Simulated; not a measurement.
Consider the substitution at a C–Si bond: `O[SiH2]C(O)(F)F` + H–F → `OC(F)(F)F` + silanol.

Program: an electronic-structure code. Geometries: PBE0-D4/def2-TZVP. ΔE: electronic, gas phase. CCSD(T)/CBS adds triple-zeta CCSD(T) − MP2 to the extrapolated MP2 energy (def2 sets, frozen cores). This one scheme is used for every species. DFT in def2-TZVPP. One conformer a species, not always the lowest.

```json
{"species": "`O[SiH2]C(O)(F)F`", "LC-ωPBE energy (Eh)": "-680.06726"}
{"species": "H–F", "LC-ωPBE energy (Eh)": "-100.44042"}
{"species": "`OC(F)(F)F`", "LC-ωPBE energy (Eh)": "-413.44096"}
{"species": "`O[SiH3]`", "LC-ωPBE energy (Eh)": "-367.06716"}
```

Work out ΔE.

ΔE = (-413.44096) + (-367.06716) − (-680.06726) − (-100.44042) = -0.00044 Eh = -1.2 kJ/mol. CCSD(T)/CBS gives +14.2 kJ/mol.

Largest T1 diagnostic among the species: 0.012.

From PBE to PBE0 (25 % exact exchange), in def2-TZVPP and without D4, ΔE moves by −8.0 kJ/mol. Leaving LDA and LC-ωPBE aside and taking each functional with its dispersion term where it has one, the values, not all of them listed here, spread over 30.2 kJ/mol, from B97M-V to BLYP-D4. LDA lies −6.3 kJ/mol from PBE without D4.

Wall times of runs on species here (2 to 10 atoms): PBE0-D4/def2-TZVPP single point (4 runs), 0.15 to 2.9 s each; PBE0-D4/def2-TZVP vibrational analysis (4 runs), 1.2 s to 2.2 min each. They ran on 2 to 4 threads of Arm Neoverse V2 (where recorded). Some hosts were shared, so the times are rough. The program was a development build.
